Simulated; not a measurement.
`C[O][Al]([NH2])[Cl]` + H–F → `[NH2][Al]([F])[Cl]` + CH₃OH  (ligand exchange at the Al–O bond)

Computed with an electronic-structure code on PBE0-D4/def2-TZVP structures; ΔE is electronic, products minus reactants. CBS: MP2 limit from def2 TZ/QZ plus the TZ coupled-cluster correction, frozen cores. This one scheme is used for every species. DFT in def2-TZVPP. B3LYP here is the variant with VWN-RPA as its local correlation; programs differ in this. One conformer a species, not always the lowest.

`C[O][Al]([NH2])[Cl]`:

Z-matrix (Å, degrees):
```
C
O 1 1.398
H 1 1.096 2 112.4
H 1 1.095 2 110.0 3 120.6
H 1 1.095 2 110.0 3 -120.6
Al 2 1.674 1 135.8 3 -0.9
Cl 6 2.095 2 120.1 1 -0.0
N 6 1.750 2 120.2 1 180.0
H 8 1.006 6 124.6 2 -0.0
H 8 1.006 6 124.3 2 180.0
```

H–F:

```xyz
2

F    -0.142    0.114   -0.422
H     0.142   -0.114    0.422
```

`[NH2][Al]([F])[Cl]`:

```xyz
6

N    -0.083   -0.580    0.811
Al    0.164    0.412   -0.604
F     1.670    0.577   -1.234
Cl   -1.423    1.399   -1.516
H     0.647   -1.080    1.292
H    -0.974   -0.728    1.252
```

CH₃OH:

Cartesian coordinates in Å:
```
C 0.295 0.137 -0.145
O -0.965 0.146 0.485
H 0.592 1.178 -0.281
H 0.265 -0.340 -1.133
H 1.062 -0.360 0.461
H -1.248 -0.761 0.613
```

```csv
level,ΔE (kJ/mol),difference from CCSD(T)/CBS
revPBE-D4,-47.5,0.5
B3LYP-D4,-48.2,-0.2
r2SCANh-D4,-50.1,-2.1
BHLYP-D4,-48.1,-0.1
ωB97X-V,-50.3,-2.3
revPBE,-55.7,-7.7
BLYP,-57.1,-9.1
PBE0,-51.4,-3.4
BHLYP,-54.0,-6.0
CAM-B3LYP,-53.7,-5.7
LC-ωPBE,-52.4,-4.4
MP2/def2-SVP,-51.6,-3.6
SCS-MP2/def2-TZVPP,-48.1,-0.1
CCSD/def2-TZVPP,-48.7,-0.7
HF/CBS(def2),-57.2,-9.2
MP2/CBS(def2),-45.9,2.1
CCSD(T)/CBS,-48.0,0
```

Largest T1 diagnostic among the species: 0.010.

Leaving LDA and LC-ωPBE aside and taking each functional with its dispersion term where it has one, the values, not all of them listed here, spread over 6.9 kJ/mol, from B97M-V to HSE06-D4. LDA lies +8.2 kJ/mol from PBE without D4. At CCSD(T), def2-SVP lies −4.7 kJ/mol from the extrapolated value and def2-TZVPP +0.7 kJ/mol. From BLYP to BHLYP (50 % exact exchange), in def2-TZVPP and without D4, ΔE moves by +3.1 kJ/mol.

CCSD(T)/CBS has its own doubt, a few kJ/mol and more with outer-core shells, so smaller differences from it don't rank the levels.

Wall-clock times of runs on species here (2 to 10 atoms): CCSD(T)/def2-SVP single point (4 runs), 0.15 to 3.6 s each; PBE0-D4/def2-TZVPP single point (4 runs), 0.15 to 2.8 s each; B3LYP-D4/def2-TZVPP single point (4 runs), 0.25 to 4.4 s each; r2SCANh-D4/def2-TZVPP single point (4 runs), 0.45 to 4.8 s each; PBE0-D4/def2-TZVP relaxation (4 runs), 0.76 to 26 s each; PBE0-D4/def2-TZVP vibrational analysis (4 runs), 1.2 s to 2.2 min each. They ran on 2 to 4 threads of Arm Neoverse V1 (where recorded). Some hosts were shared with other jobs. The program was a development build.
